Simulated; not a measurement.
The numbers below are computed, except where a source is named.
Cm33+, 63 electrons, occupied as [Kr] 4d10 4f14 5s2 5p1 (the NIST ground configuration). Level of theory: Dirac Kohn-Sham, LB94 model potential, spin-unpolarised, spherical densities, finite nucleus; open shells fill j = l - 1/2 first; Fermi nuclear charge, rms radius 5.8153 fm (a radial shooting solver on a logarithmic mesh with Libxc functionals).

Radial electron density D(r) = 4 pi r^2 rho(r):

```
   r/bohr * D(r) (the largest magnitude, 187, reaches the edge; | marks zero)
0.0005925 |   *
0.0007715 |     *
 0.001005 |        *
 0.001308 |           *
 0.001703 |               *
   0.0022 |                    *
 0.002865 |                          *
 0.003731 |                                *
 0.004858 |                                      *
 0.006326 |                                           *
 0.008171 |                                            *
  0.01064 |                                          *
  0.01385 |                                       *
  0.01804 |                                      *
  0.02349 |                                          *
  0.03035 |                                                  *
  0.03951 |                                                      *
  0.05145 |                                                  *
    0.067 |                                           *
  0.08654 |                                               *
   0.1127 |                                                     *
   0.1467 |                                            *
   0.1911 |                                 *
   0.2488 |                                    *
   0.3214 |                                  *
   0.4185 |                   *
   0.5449 |      *
   0.7096 | *
   0.9239 *
    1.193 *
    1.554 *
```

D(r) has 4 maxima, at r = 0.00811, 0.0395, 0.112, 0.274 bohr, and minima at 0.0171, 0.0703, 0.200 bohr, inside which lie 2.11, 10.90, 30.61 electrons.

The run behind this took 0.19 s of wall time on one thread (processor not recorded).
